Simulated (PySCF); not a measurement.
Compound: cis-Sn(NCMe)2Cl4, C4H6Cl4N2Sn.
Bonds: Sn1–N2, Sn1–Cl8, Sn1–N9, Sn1–Cl15, Sn1–Cl16, Sn1–Cl17, N2–C3, C3–C4, N9–C10, C10–C11. Hydrogens: H5, H6, H7 on C4; H12, H13, H14 on C11.

Computed by this run: PBE0-D3(BJ)/def2-SVP geometry optimisation, gas phase, def2 core potentials past Kr in PySCF; density fitting, grid level 1; the optimiser is geomeTRIC in internal coordinates, started from a GFN1-xTB structure with every atom displaced at random (about 0.03 Å).

Step 0: E = -63105.6982 eV
```
atom  x, y, z in Å  |  force x, y, z in eV/Å
Sn1    -1.4990   -0.0448   -1.5444   -1.090   2.815  -0.324
N2     -1.2721    0.0096    0.8392   -0.105  -0.022  -3.117
C3     -1.4251    0.0030    1.9583    1.055   0.064   3.569
C4     -1.3807   -0.0007    3.4137   -4.615  -0.831  -0.817
H5     -2.5411   -0.0577    3.6762    2.185   0.106  -0.083
H6     -1.0351    0.9042    3.8355    0.809   1.287   0.448
H7     -0.9480   -0.8929    3.8267    0.620  -0.609   0.164
Cl8    -1.1713    0.0534   -3.9178   -0.048  -0.067   0.524
N9      0.8395    0.0257   -1.2261   -0.723  -0.089  -0.057
C10     1.9766   -0.0188   -1.3493    0.122   0.154  -0.183
C11     3.3992   -0.0458   -1.4536   -0.599   2.830  -2.127
H12     3.7385   -0.0682   -2.5091   -0.299   0.028   0.222
H13     3.7315   -0.8873   -0.9989    1.510  -3.006   1.842
H14     3.7940    0.8668   -0.9987    0.226   0.042   0.207
Cl15   -3.9141    0.0213   -1.1808    0.905  -0.043  -0.176
Cl16   -1.1452    2.3934   -1.1372   -0.161  -1.111  -0.222
Cl17   -1.1763   -2.2619   -1.1734    0.207  -1.549   0.129
```

Step 1: E = -63106.2008 eV
```
atom  x, y, z in Å  |  force x, y, z in eV/Å
Sn1    -1.4720   -0.0375   -1.5097   -0.772   1.862  -0.121
N2     -1.2705    0.0091    0.8822   -0.219  -0.097  -0.345
C3     -1.4472    0.0037    2.0175    0.913   0.062   0.644
C4     -1.5103    0.0018    3.4667   -2.744  -0.319  -0.358
H5     -2.6308   -0.0507    3.6926    1.173   0.064  -0.005
H6     -1.1602    0.9288    3.9030    0.477   0.361   0.128
H7     -1.0792   -0.8991    3.8995    0.427  -0.141   0.056
Cl8    -1.1401    0.0703   -3.8658   -0.058  -0.079   0.309
N9      0.8822    0.0292   -1.2547    0.050  -0.154  -0.076
C10     2.0220   -0.0108   -1.4080   -0.130   0.094   0.003
C11     3.4543   -0.0364   -1.5560   -0.194   0.770  -0.707
H12     3.7400   -0.0510   -2.6214   -0.163  -0.002   0.073
H13     3.8391   -0.9220   -1.0931    0.493  -0.768   0.549
H14     3.8732    0.8732   -1.1076    0.124  -0.035   0.134
Cl15   -3.8536    0.0301   -1.1206    0.589  -0.063  -0.173
Cl16   -1.1244    2.3627   -1.1026   -0.102  -0.802  -0.169
Cl17   -1.1511   -2.3021   -1.1618    0.137  -0.753   0.059
```

Step 2: E = -63106.3990 eV
```
atom  x, y, z in Å  |  force x, y, z in eV/Å
Sn1    -1.5005    0.0111   -1.5090   -0.059   0.197  -0.066
N2     -1.2290    0.0191    0.8970   -0.156   0.015   0.325
C3     -1.3922    0.0029    2.0393    0.185   0.026  -0.305
C4     -1.5655   -0.0141    3.4739    0.074  -0.026  -0.081
H5     -2.6270   -0.0689    3.7057   -0.447  -0.013   0.050
H6     -1.1722    0.9124    3.9133    0.149  -0.066   0.042
H7     -1.0856   -0.9057    3.9004    0.145   0.090   0.043
Cl8    -1.2079    0.0944   -3.8431    0.033  -0.152  -0.119
N9      0.8806    0.0429   -1.2434    0.224  -0.105  -0.123
C10     2.0224   -0.0006   -1.3918   -0.023   0.065   0.093
C11     3.4597   -0.0370   -1.5562   -0.052   0.046  -0.079
H12     3.7047   -0.0671   -2.6273   -0.001  -0.004  -0.016
H13     3.8686   -0.9332   -1.0723    0.038  -0.029   0.043
H14     3.9081    0.8648   -1.1146    0.006  -0.033   0.016
Cl15   -3.8258    0.0405   -1.1560   -0.130  -0.065   0.035
Cl16   -1.1479    2.3280   -1.2141    0.015   0.186   0.173
Cl17   -1.1190   -2.2899   -1.1414   -0.001  -0.133  -0.030
```

**Question.** Estimate the geometry and energy of step 3. (The exact step hangs on the optimiser's Hessian estimate; all steps are aligned on step 2, rigid shifts and turns removed.)

**Answer.** E = -63106.3939 eV, largest force 0.389 eV/Å
```
atom  x, y, z in Å  |  force x, y, z in eV/Å
Sn1    -1.4586    0.0088   -1.4759   -0.081  -0.022   0.073
N2     -1.2436    0.0294    0.9489    0.032  -0.308   0.176
C3     -1.4373    0.0228    2.0850   -0.042  -0.001  -0.129
C4     -1.6860    0.0174    3.5094    0.170   0.031   0.046
H5     -2.7623   -0.0465    3.7057   -0.128  -0.003  -0.042
H6     -1.2971    0.9461    3.9542    0.001  -0.073   0.025
H7     -1.1913   -0.8528    3.9661    0.009   0.057   0.025
Cl8    -1.1476    0.0748   -3.8131    0.008   0.069   0.026
N9      0.9603    0.0310   -1.2770   -0.001   0.001  -0.046
C10     2.0978   -0.0097   -1.4549    0.028   0.036   0.077
C11     3.5294   -0.0475   -1.6690   -0.005  -0.074   0.017
H12     3.7339   -0.0455   -2.7489    0.021  -0.008  -0.013
H13     3.9556   -0.9603   -1.2228   -0.049   0.065  -0.039
H14     4.0010    0.8345   -1.2122   -0.014  -0.009  -0.005
Cl15   -3.7824    0.0155   -1.1019   -0.181  -0.139  -0.053
Cl16   -1.2221    2.3014   -0.9407    0.226   0.229  -0.219
Cl17   -1.0784   -2.3199   -1.1927    0.006   0.150   0.080
```

The energy changes by +0.0050 eV. The first-order estimate −F·Δx gives -0.0782 eV and the mean of the old and new forces, exact on a quadratic surface, +0.0101 eV. The step makes an angle of 81° with the force vector and moves no atom by more than 0.285 Å. The energy falls at the start of this step and ends higher, so the step passed the lowest point of its straight line.

What follows is the cost of the whole optimisation. Hardware: one thread, Arm Neoverse V2 (aarch64), no GPU, shared host with 96 logical CPUs at a one-minute load of 32. Cost: 6.4 min, 1.2 GiB resident at most.
